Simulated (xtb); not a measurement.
F$_{2}$Mn (SMILES [F][Mn][F]), sextet, from a rough starting geometry (GFN-xTB shapes and energies of metal compounds can be far from the true ones).

Here is a job for xtb.
```
$ xtb mol.xyz --gfn 2 --uhf 5 --opt vtight --json

# file mol.xyz
3

Mn    -0.00190420     0.01002819    -0.04459641
F     -0.24799110     1.26039503    -1.11490800
F      0.20651247    -1.29536844     1.08016020
```

What does this run give for the total energy at the end of the optimisation?


```yaml
total_energy_at_the_end_of_the_optimisation: -12.2767 Eh
```
